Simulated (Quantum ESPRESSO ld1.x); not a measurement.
Input (ld1.x (Quantum ESPRESSO 7.5)):

```
 &input
    atom='Lr',
    iswitch=1,
    rel=2,
    dft='PW91',
    config='[Hg] 5f1',
    rel_dist='energy',
    lsmall=.true.,
    prefix='ld1',
    max_out_wfc=37,
    file_charge='ld1.rho',
 /
```

Command: `OMP_NUM_THREADS=1 ld1.x < ld1.in > ld1.out`

Output (excerpt):

```
     Program LD1 v.7.5 starts

     --------------------------- All-electron run ----------------------------

     dirac relativistic calculation

     atomic number is103.00
     dft =PW91   lsd =0 sic =0 latt =0  beta=0.20 tr2=1.0E-14
     Exchange-correlation= PW91
                           (   1   4   2   2   0   0   0)
     mesh =2155 r(mesh) =  99.21319 a.u. xmin = -8.00 dx = 0.00800
     1 Ry =  13.60569312 eV, c = 137.03599908

     n l j   nl                  e(Ry)          e(Ha)          e(eV)
     Spin orbit split results
     1 0 0.5 1S 1( 2.00)    -11347.7830     -5673.8915   -154394.4528
     2 0 0.5 2S 1( 2.00)     -2248.6167     -1124.3084    -30593.9891
     2 1 0.5 2P 1( 2.00)     -2175.2081     -1087.6040    -29595.2134
     2 1 1.5 2P 1( 4.00)     -1671.9738      -835.9869    -22748.3622
     3 0 0.5 3S 1( 2.00)      -616.5113      -308.2557     -8388.0639
     3 1 0.5 3P 1( 2.00)      -583.5595      -291.7798     -7939.7318
     3 1 1.5 3P 1( 4.00)      -464.1333      -232.0667     -6314.8554
     4 0 0.5 4S 1( 2.00)      -195.2367       -97.6184     -2656.3313
     4 1 0.5 4P 1( 2.00)      -180.0048       -90.0024     -2449.0901
     4 1 1.5 4P 1( 4.00)      -146.9561       -73.4781     -1999.4397
     3 2 1.5 3D 1( 4.00)      -415.1856      -207.5928     -5648.8877
     3 2 2.5 3D 1( 6.00)      -392.8785      -196.4392     -5345.3840
     5 0 0.5 5S 1( 2.00)       -74.0842       -37.0421     -1007.9672
     5 1 0.5 5P 1( 2.00)       -67.5932       -33.7966      -919.6521
     5 1 1.5 5P 1( 4.00)       -58.1711       -29.0855      -791.4581
     4 2 1.5 4D 1( 4.00)      -123.8052       -61.9026     -1684.4555
     4 2 2.5 4D 1( 6.00)      -118.0458       -59.0229     -1606.0955
     6 0 0.5 6S 1( 2.00)       -36.6946       -18.3473      -499.2557
     5 2 1.5 5D 1( 4.00)       -48.6169       -24.3085      -661.4671
     5 2 2.5 5D 1( 6.00)       -47.0955       -23.5477      -640.7667
     4 3 2.5 4F 1( 6.00)       -87.6480       -43.8240     -1192.5119
     4 3 3.5 4F 1( 8.00)       -86.0069       -43.0034     -1170.1833
     5 3 2.5 5F 1( 1.00)       -35.5994       -17.7997      -484.3548
     5 3 3.5 5F 1( 0.00)       -35.2380       -17.6190      -479.4380
     Averaged results
     1 0     1S 1( 2.00)    -11347.7830     -5673.8915   -154394.4528
     2 0     2S 1( 2.00)     -2248.6167     -1124.3084    -30593.9891
     2 1     2P 1( 6.00)     -1839.7185      -919.8593    -25030.6460
     3 0     3S 1( 2.00)      -616.5113      -308.2557     -8388.0639
     3 1     3P 1( 6.00)      -503.9420      -251.9710     -6856.4808
     4 0     4S 1( 2.00)      -195.2367       -97.6184     -2656.3313
     4 1     4P 1( 6.00)      -157.9723       -78.9862     -2149.3232
     3 2     3D 1(10.00)      -401.8013      -200.9007     -5466.7854
     5 0     5S 1( 2.00)       -74.0842       -37.0421     -1007.9672
     5 1     5P 1( 6.00)       -61.3118       -30.6559      -834.1894
     4 2     4D 1(10.00)      -120.3496       -60.1748     -1637.4395
     6 0     6S 1( 2.00)       -36.6946       -18.3473      -499.2557
     5 2     5D 1(10.00)       -47.7041       -23.8520      -649.0468
     4 3     4F 1(14.00)       -86.7102       -43.3551     -1179.7527
     5 3     5F 1( 1.00)       -35.3929       -17.6965      -481.5452

     final scf error:  6.1E-15 reached in  53 iterations

     Etot =  -75242.291086 Ry,  -37621.145543 Ha,-1023723.522389 eV

     Ekin =  100196.340796 Ry,   50098.170398 Ha, 1363240.664919 eV
     Encl = -198519.827650 Ry,  -99259.913825 Ha,-2700999.853838 eV
     Eh   =   24232.371801 Ry,   12116.185900 Ha,  329698.214365 eV
     Exc  =   -1151.176033 Ry,    -575.588016 Ha,  -15662.547835 eV

     normalization and overlap integrals

     s(1S/1S) =  1.000000  <r> =   0.0114  <r2> =    0.0002  r(max) =   0.0065
     s(2S/2S) =  1.000000  <r> =   0.0469  <r2> =    0.0027  r(max) =   0.0400
     s(2P/2P) =  1.000000  <r> =   0.0373  <r2> =    0.0018  r(max) =   0.0284
     s(2P/2P) =  1.000000  <r> =   0.0492  <r2> =    0.0030  r(max) =   0.0381
     s(3S/3S) =  1.000000  <r> =   0.1230  <r2> =    0.0175  r(max) =   0.1150
     s(3P/3P) =  1.000000  <r> =   0.1148  <r2> =    0.0155  r(max) =   0.1053
     s(3P/3P) =  1.000000  <r> =   0.1360  <r2> =    0.0216  r(max) =   0.1256
     s(4S/4S) =  1.000000  <r> =   0.2645  <r2> =    0.0792  r(max) =   0.2539
     s(4P/4P) =  1.000000  <r> =   0.2613  <r2> =    0.0779  r(max) =   0.2499
     s(4P/4P) =  1.000000  <r> =   0.3009  <r2> =    0.1029  r(max) =   0.2886
     s(3D/3D) =  1.000000  <r> =   0.1165  <r2> =    0.0159  r(max) =   0.0965
     s(3D/3D) =  1.000000  <r> =   0.1225  <r2> =    0.0175  r(max) =   0.1012
     s(5S/5S) =  1.000000  <r> =   0.5246  <r2> =    0.3073  r(max) =   0.5093
     s(5P/5P) =  1.000000  <r> =   0.5362  <r2> =    0.3224  r(max) =   0.5175
     s(5P/5P) =  1.000000  <r> =   0.6068  <r2> =    0.4118  r(max) =   0.5882
     s(4D/4D) =  1.000000  <r> =   0.2935  <r2> =    0.0992  r(max) =   0.2751
     s(4D/4D) =  1.000000  <r> =   0.3045  <r2> =    0.1065  r(max) =   0.2840
     s(6S/6S) =  1.000000  <r> =   0.9531  <r2> =    1.0070  r(max) =   0.9505
     s(5D/5D) =  1.000000  <r> =   0.6385  <r2> =    0.4592  r(max) =   0.6122
     s(5D/5D) =  1.000000  <r> =   0.6580  <r2> =    0.4872  r(max) =   0.6321
     s(4F/4F) =  1.000000  <r> =   0.2849  <r2> =    0.0940  r(max) =   0.2363
     s(4F/4F) =  1.000000  <r> =   0.2901  <r2> =    0.0973  r(max) =   0.2401
     s(5F/5F) =  1.000000  <r> =   0.7226  <r2> =    0.5935  r(max) =   0.6739
     s(5F/5F) =  1.000000  <r> =   0.7315  <r2> =    0.6078  r(max) =   0.6847

     ------------------------ End of All-electron run ------------------------
```

Run on one thread of a shared host, so times are rough (Intel(R) Xeon(R) Processor @ 2.60GHz): 0.75 s of CPU time, 2.3 s wall, 53 iterations on 2155 mesh points.
